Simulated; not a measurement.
Computed with an electronic-structure code on PBE0-D4/def2-TZVP structures; ΔE is electronic, products minus reactants. CCSD(T)/CBS is the MP2 limit (def2-TZVPP, def2-QZVPP) plus CCSD(T) − MP2 in def2-TZVPP, frozen cores. Functionals use def2-TZVPP. B3LYP here is the variant with VWN-RPA as its local correlation; programs differ in this. def2 core potentials past Kr. For Sn outer-core shells are correlated without core-valence functions, which leaves a few kJ/mol of doubt a bond. Each species was taken in one conformer, which may not be the lowest.

`C[C]1(F)[NH][AlH]1` + `[OH][Sn][Cl]` → `C[O][Sn][Cl]` + `F[CH]1[NH][AlH]1`  (substitution at a C–C bond)

```csv
level,ΔE (kJ/mol)
PBE-D4,60.7
B3LYP-D4,55.9
ωB97X-V,60.7
PBE,60.8
CCSD(T)/def2-TZVPP,64.0
SCS-MP2/def2-QZVPP,64.6
HF/CBS(def2),54.8
MP2/CBS(def2),70.8
```

(1) What does CCSD(T)/CBS give? (An estimate is asked.)

Largest T1 diagnostic among the species: 0.017.

## Answers

(1) The program gave: +66.2 kJ/mol. The listed levels differ from it by -5.5, -10.3, -5.5, -5.4, -2.2, -1.6, -11.4, 4.6 kJ/mol.

In def2-TZVPP, CCSD(T) changes the Hartree–Fock value by +9.5 kJ/mol (the triples alone add +0.9 kJ/mol) and MP2 changes it by +14.1 kJ/mol.

CCSD(T)/CBS has its own doubt, a few kJ/mol and more with outer-core shells, so smaller differences from it don't rank the levels.

Wall times of runs on species here (4 to 10 atoms): PBE-D4/def2-TZVPP single point (4 runs), 0.7 to 3 s each on 2 to 4 threads; CCSD(T)/def2-QZVPP single point, 78 s on 4 threads. They ran on Arm Neoverse V2 or Intel Xeon Platinum 8259CL. The hosts were shared, so the times are rough. The program was a development build.
